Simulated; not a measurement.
Ionisation ladder of californium, from Cf LXVII to Cf LXXXVIII. Each ion is in the ground configuration listed by NIST, and IE = E(next ion) - E(this ion). Method: scalar-relativistic Kohn-Sham, r2SCAN, spin-polarised, spherical densities, finite nucleus; open shells are filled with parallel spins first (spin-orbit coupling, left out, can overturn this in heavy ions); meta-GGA in the generalised Kohn-Sham scheme; Fermi nuclear charge, rms radius 5.84 fm (estimated from 0.836 A^(1/3) + 0.57 fm); computed with a radial shooting solver on a logarithmic mesh with Libxc functionals.

| species | configuration | E (hartree) | IE, Delta-SCF (eV) | -e(HOMO) (eV) | HOMO | <r> HOMO (bohr) | IE, NIST (eV) | kind | error (eV) |
|---|---|---|---|---|---|---|---|---|---|
| Cf LXVII | [Ar] 3d10 4s2 4p2 | -29035.8838 | 4786.1 | 4750.4 | 4p up | 0.275 | 5100 | theory | -313.9 |
| Cf LXVIII | [Ar] 3d10 4s2 4p1 | -28859.9976 | 4862.6 | 4828.3 | 4p up | 0.273 | 5190 | theory | -327.4 |
| Cf LXIX | [Ar] 3d10 4s2 | -28681.3005 | 5451.9 | 5420.3 | 4s | 0.260 | 5430 | theory | +21.9 |
| Cf LXX | [Ar] 3d10 4s1 | -28480.9451 | 5545.2 | 5513.3 | 4s up | 0.259 | 5520 | theory | +25.2 |
| Cf LXXI | [Ar] 3d10 | -28277.1612 | 8845.2 | 8761.3 | 3d | 0.123 | 8730 | theory | +115.2 |
| Cf LXXII | [Ar] 3d9 | -27952.1063 | 9026.1 | 8941.9 | 3d down | 0.123 | 8900 | theory | +126.1 |
| Cf LXXIII | [Ar] 3d8 | -27620.4029 | 9207.5 | 9123.1 | 3d down | 0.122 | 9090 | theory | +117.5 |
| Cf LXXIV | [Ar] 3d7 | -27282.0325 | 9389.2 | 9304.7 | 3d down | 0.122 | 9290 | theory | +99.2 |
| Cf LXXV | [Ar] 3d6 | -26936.9842 | 9570.9 | 9486.6 | 3d down | 0.121 | 9480 | theory | +90.9 |
| Cf LXXVI | [Ar] 3d5 | -26585.2588 | 9824.0 | 9735.9 | 3d up | 0.120 | 9660 | theory | +164.0 |
| Cf LXXVII | [Ar] 3d4 | -26224.2346 | 10013.0 | 9924.6 | 3d up | 0.119 | 10140 | theory | -127.0 |
| Cf LXXVIII | [Ar] 3d3 | -25856.2643 | 10202.5 | 10113.8 | 3d up | 0.119 | 10330 | theory | -127.5 |
| Cf LXXIX | [Ar] 3d2 | -25481.3306 | 10392.2 | 10303.5 | 3d up | 0.118 | 10550 | theory | -157.8 |
| Cf LXXX | [Ar] 3d1 | -25099.4247 | 10581.8 | 10493.3 | 3d up | 0.118 | 10740 | theory | -158.2 |
| Cf LXXXI | [Ar] | -24710.5489 | 11670.9 | 11595.8 | 3p | 0.131 | 11300 | theory | +370.9 |
| Cf LXXXII | [Ne] 3s2 3p5 | -24281.6527 | 11837.8 | 11763.3 | 3p down | 0.130 | 11470 | theory | +367.8 |
| Cf LXXXIII | [Ne] 3s2 3p4 | -23846.6205 | 12000.4 | 11928.5 | 3p down | 0.130 | 11650 | theory | +350.4 |
| Cf LXXXIV | [Ne] 3s2 3p3 | -23405.6143 | 12234.0 | 12156.1 | 3p up | 0.129 | 11820 | theory | +414.0 |
| Cf LXXXV | [Ne] 3s2 3p2 | -22956.0231 | 12403.9 | 12326.5 | 3p up | 0.129 | 13450 | theory | -1046.1 |
| Cf LXXXVI | [Ne] 3s2 3p1 | -22500.1872 | 12569.4 | 12494.6 | 3p up | 0.128 | 13660 | theory | -1090.6 |
| Cf LXXXVII | [Ne] 3s2 | -22038.2699 | 14126.9 | 14066.0 | 3s | 0.125 | 14080 | theory | +46.9 |
| Cf LXXXVIII | [Ne] 3s1 | -21519.1158 | 14322.9 | 14261.0 | 3s up | 0.125 | 14280 | theory | +42.9 |

Reference values: NIST Atomic Spectra Database (exp. = measured, semi-emp. = semi-empirical, theory = theoretical value adopted there). The ionisation energy per charge of the ion left behind rises most, in proportion, at Cf LXXI ([Ar] 3d10), from 79.218 to 124.58 eV. Open shells are spherical and high-spin; term and fine-structure splittings are not resolved. Spin-orbit splitting is averaged out at the scalar-relativistic level.

Timing: 23 timed runs behind this took 0.07 to 0.16 s of wall time each (median 0.13 s), on one thread (processor not recorded).
